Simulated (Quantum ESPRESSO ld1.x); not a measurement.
Species: At I. Configuration: [Xe] 4f14 5d8 6s2 6p5 7p2 (not the ground configuration). Calculated with ld1.x of Quantum ESPRESSO 7.5: Dirac Kohn-Sham, PBE, spin-unpolarised, spherical densities, point nucleus; open shells fill j = l - 1/2 first.

Normalised radial functions P(r) = r R(r) (large component), r in bohr:

r	7s1/2	7p1/2
0.003093	0.0306	0.0055
0.004294	0.0344	0.0080
0.006008	0.0362	0.0117
0.00834	0.0337	0.0168
0.01158	0.0245	0.0236
0.0162	0.0061	0.0318
0.02249	-0.0197	0.0386
0.03122	-0.0454	0.0397
0.04369	-0.0545	0.0275
0.06065	-0.0277	-0.0020
0.08419	0.0323	-0.0399
0.1178	0.0776	-0.0556
0.1635	0.0363	-0.0153
0.2289	-0.0748	0.0595
0.3177	-0.0983	0.0716
0.441	0.0422	-0.0244
0.6171	0.1616	-0.1189
0.8567	0.0345	-0.0572
1.189	-0.2055	0.1183
1.664	-0.2178	0.2018
2.31	0.0802	0.0628
3.207	0.4130	-0.2058
4.488	0.5162	-0.4200
6.23	0.3781	-0.4449
8.718	0.1506	-0.2691
12.1	0.0310	-0.0937
16.8	0.0028	-0.0168

7s1/2 (empty): eigenvalue -4.035 eV, 6 radial nodes at r = 0.0176, 0.0715, 0.184, 0.408, 0.897, 2.15 bohr, <r> = 4.91 bohr, 90 % of the charge inside 7.11 bohr. 7p1/2: eigenvalue -2.103 eV, 5 radial nodes at r = 0.0596, 0.175, 0.413, 0.960, 2.51 bohr, <r> = 6.21 bohr, 90 % of the charge inside 8.99 bohr.

The calculation behind this needed 2.1 s of wall time on one thread (processor not recorded).
